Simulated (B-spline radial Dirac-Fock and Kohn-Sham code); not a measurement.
Model: Dirac-Fock energy differences between relaxed states, corrected for Breit and QED terms. Program: a radial B-spline solver. Free neutral atoms.

Q: Order these X-ray lines by photon energy, lowest first.
A. Cf Mζ1
B. Tl Mα2
C. Ru Lα1
D. Ir Mα2
E. Ac Mα1
F. Re Mβ

A: F (1909.1 eV), D (1979.6 eV), B (2268.2 eV), C (2559.8 eV), E (2913.1 eV), A (2952.4 eV).

Values without a named source are computed, but for edge energies of neutral atoms, which are taken from tables.
